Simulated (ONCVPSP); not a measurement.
## Pseudopotentials across the periodic table

Generated with ld1.x 7.5 (TM, RRKJ, ultrasoft, PAW), atompaw 4.2 or ONCVPSP 4.0.1. The cutoff is in Ry: for ld1.x and atompaw files where the sum of valence levels is converged to 10 mRy in a Bessel basis, for ONCV files where the hardest occupied wave has 1 mHa per electron of residual kinetic energy. The error is the largest all-electron minus pseudo excitation energy over each file’s own four to seven test configurations (ionisations up to +4, promotions, holes and added fractions of an electron), all of which were solved. The labels leave out finer settings (local radius, basis sizes, second energies), which also bear on the numbers. Spin-polarised tests are not counted. The rows are a selection from randomly drawn settings: files with unsolved tests, undetermined cutoffs or missed reference levels are left out.

A true bound ghost makes a file unfit for plane-wave use even where its test errors are small: the radial tests pick states by their node count and pass the ghost by.

| element | potential | cutoff (Ry) | largest error (meV) | bound ghosts |
| --- | --- | --- | --- | --- |
| Co | ONCV, PBE, scalar-relativistic, rc 1.90/1.05/0.90 (spd), local smoothed, core correction yes, reference 3p6 3d7 4s2, qcut 4/14.2/17.4, projectors 2/1/2 | 225 | +125 | s |
| Sr | ONCV, PBE, scalar-relativistic, rc 4.26/2.94/3.44 (spd), local smoothed, core correction yes, reference 4p6 5s1.75, qcut 2.1/6.6/4, projectors 1/2/2 | 15 | +8.1 | none |
| Zr | ONCV, LDA (Perdew-Wang 92), scalar-relativistic, rc 2.15/1.30/2.05 (spd), local smoothed, core correction yes, reference 4s2 4p6 4d2 5s2, qcut 4.4/5.1/5.6, projectors 2/1/2 | 109 | -11 | none |
| In | ONCV, PBE, scalar-relativistic, rc 1.65/1.35/1.70 (spd), local smoothed, core correction yes, reference 4s2 4p6 4d10 5s2, qcut 6.6/10.8/9.5, projectors 2/2/1 | 68 | -746 | none |
| Cs | ONCV, LDA (Perdew-Wang 92), scalar-relativistic, rc 1.90/2.15/4.00/3.40 (spdf), local smoothed, core correction yes, reference 5s2 5p6 5d1, qcut 3/4.5/2.8/3.7, projectors 1/2/1/2 | 62 | +145 | none |
| Sm | ONCV, PBEsol, fully relativistic, rc 2.40/2.85/3.80 (spd), local smoothed, core correction yes, reference 5s2 5p6 5d1 6s1.75 6p0.25, qcut 6.3/4.3/4.4, projectors 3/2/2 | 22 | -199 | none |
| Pt | ONCV, PBEsol, fully relativistic, rc 1.75/1.30/2.05/0.95 (spdf), local smoothed, core correction yes, reference 4f14 5s2 5p6 5d9 6s1, qcut 9/5.9/8.1/18.5, projectors 2/2/2/2 | 300 | -2.9 | s |
| Es | ONCV, LDA (Perdew-Wang 92), non-relativistic, rc 1.80/2.00/2.10/1.15 (spdf), local smoothed, core correction yes, reference 5f10 6s2 6p6, qcut 3.3/7.1/5/17.9, projectors 2/1/3/2 | 192 | -123 | s, p |

(1) Fill in the row for Cl: ONCV, PBE, scalar-relativistic, rc 1.20/1.35/1.40 (spd), local smoothed, core correction no, reference 3s2 3p4, qcut 6.3/5.2/7.3, projectors 1/2/3.

(2) Fill in the row for Mg: ONCV, PBEsol, scalar-relativistic, rc 1.20/0.60 (sp), local smoothed, core correction no, reference 2s2 2p6 3s1, qcut 11.8/15.9, projectors 2/2.

Answers

(1) cutoff 33 Ry, largest error +37 meV, bound ghosts: none.

(2) cutoff 414 Ry, largest error +47 meV, bound ghosts: none.

Cost: 10 timed runs behind this took 3.7 to 13 s of wall time each (median 6.3 s), on one thread (processor not recorded).
